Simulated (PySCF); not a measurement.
Input for PySCF:
```python
from pyscf import gto, scf, dft

mol = gto.Mole()
mol.atom = '''
    F    -0.05928610    2.38215013   -0.29867704
    C    -0.01635213    0.31964443    0.30494405
    Cl    1.47801092   -0.44134869    0.00095220
    Cl   -1.44937648   -0.52313725   -0.07029291
'''
mol.basis = 'sto-3g'
mol.spin = 1
mol.verbose = 4
mol.build()

mf = dft.UKS(mol)
mf.xc = 'b3lyp'
mf.kernel()
```

Q: What is the computed Mulliken (on the basis functions themselves) charges in atom order (B3LYP/STO-3G in PySCF)?

A: F1 -0.02, C2 0.04, Cl3 -0.01, Cl4 -0.01

Q: Estimate the HOMO energy that B3LYP/STO-3G returns for this input.

A: -4.81 eV

Q: What is the computed total energy (B3LYP/STO-3G)?

A: -1046.156428 Ha

Q: What is the computed dipole moment (B3LYP/STO-3G)?

A: 0.55 D

Q: Predict the number of basis functions from B3LYP/STO-3G.

A: 28

These values belong to the state on which the SCF converged, which isn't shown to be the lowest.
